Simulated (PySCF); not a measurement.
Stepwise substitution at one centre (Ge OCH3-SH). Isolated molecules, 0 K electronic values unless said otherwise. One relaxed conformer stands for each flexible species; it need not be the lowest. Strings in code marks are SMILES.

The numbers are results of PBE-D3(BJ)/def2-TZVP // PBE0-D4/def2-SVP run with PySCF, not measurements. Excitations are Tamm–Dancoff values on a coarser integration grid. The basis has no diffuse functions, so Rydberg states are missing or too high.

```tsv
species	S1 oscillator strength	S1 excitation (TDA) (eV)
0 of 4 OCH3 replaced by SH (`C[O][Ge]([O]C)([O]C)[O]C`)	0.011	5.77
1 of 4 OCH3 replaced by SH (`C[O][Ge]([SH])([O]C)[O]C`)	0.014	5.47
2 of 4 OCH3 replaced by SH (`C[O][Ge]([SH])([SH])[O]C`)	0.009	5.07
3 of 4 OCH3 replaced by SH	0.007	4.47
4 of 4 OCH3 replaced by SH (`[SH][Ge]([SH])([SH])[SH]`)	0.011	4.25
```
